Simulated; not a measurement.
Au III, configuration [Xe] 4f14 5d9.

Method: Dirac Kohn-Sham, LDA (Slater exchange, Perdew-Wang correlation), spin-unpolarised, spherical densities, finite nucleus; open shells fill j = l - 1/2 first; Fermi nuclear charge, rms radius 5.4371 fm; computed with a radial shooting solver on a logarithmic mesh with Libxc functionals.

Energy parts (hartree):
| part | energy |
|---|---|
| total | -19032.1288 |
| kinetic | 21843.4798 |
| electron-nucleus | -47872.5347 |
| Hartree | 7351.0486 |
| exchange-correlation | -354.1224 |

Orbitals (lengths in bohr, moments of r in powers of bohr; r(90%) holds 90 % of the orbital's charge):
| orbital | occ. | eigenvalue (hartree) | r(90%) | <1/r> | small-component weight |
|---|---|---|---|---|---|
| 1s1/2 | 2 | -2960.773 | 0.0309 | 95.60 | 8.99e-02 |
| 2s1/2 | 2 | -522.7307 | 0.110 | 23.50 | 2.06e-02 |
| 2p1/2 | 2 | -501.6288 | 0.0967 | 23.48 | 2.07e-02 |
| 2p3/2 | 4 | -434.2488 | 0.108 | 19.13 | 1.84e-02 |
| 3s1/2 | 2 | -123.9623 | 0.270 | 8.625 | 6.87e-03 |
| 3p1/2 | 2 | -114.4105 | 0.262 | 8.545 | 6.83e-03 |
| 3p3/2 | 4 | -99.54561 | 0.283 | 7.412 | 6.16e-03 |
| 3d3/2 | 4 | -83.56069 | 0.257 | 7.312 | 6.05e-03 |
| 3d5/2 | 6 | -80.36277 | 0.263 | 7.054 | 5.87e-03 |
| 4s1/2 | 2 | -27.50085 | 0.585 | 3.653 | 2.33e-03 |
| 4p1/2 | 2 | -23.42058 | 0.595 | 3.546 | 2.24e-03 |
| 4p3/2 | 4 | -19.84656 | 0.644 | 3.150 | 1.98e-03 |
| 4d3/2 | 4 | -13.13982 | 0.675 | 2.948 | 1.78e-03 |
| 4d5/2 | 6 | -12.47406 | 0.692 | 2.856 | 1.71e-03 |
| 4f5/2 | 6 | -3.86294 | 0.796 | 2.481 | 1.34e-03 |
| 4f7/2 | 8 | -3.72269 | 0.807 | 2.446 | 1.31e-03 |
| 5s1/2 | 2 | -4.77680 | 1.32 | 1.483 | 5.91e-04 |
| 5p1/2 | 2 | -3.44492 | 1.45 | 1.356 | 5.07e-04 |
| 5p3/2 | 4 | -2.82878 | 1.60 | 1.210 | 4.27e-04 |
| 5d3/2 | 4 | -1.05133 | 2.25 | 0.8943 | 2.41e-04 |
| 5d5/2 | 5 | -0.98826 | 2.34 | 0.8595 | 2.24e-04 |
| 5f5/2 | 0 | -0.14711 | 10.2 | 0.1793 | 7.72e-06 |
| 5f7/2 | 0 | -0.14702 | 10.2 | 0.1790 | 7.70e-06 |
| 6s1/2 | 0 | -0.84999 | 3.48 | 0.5275 | 9.01e-05 |
| 6p1/2 | 0 | -0.58932 | 4.17 | 0.4395 | 6.30e-05 |
| 6p3/2 | 0 | -0.52763 | 4.53 | 0.4011 | 5.43e-05 |
| 6d3/2 | 0 | -0.25422 | 7.18 | 0.2600 | 2.63e-05 |
| 6d5/2 | 0 | -0.24870 | 7.34 | 0.2549 | 2.57e-05 |

The highest occupied level is 5d5/2 at -26.892 eV. The density falls to 0.001 e/bohr^3 at r = 3.51 bohr.

The run behind this needed 0.25 s of wall time on one thread (processor not recorded).
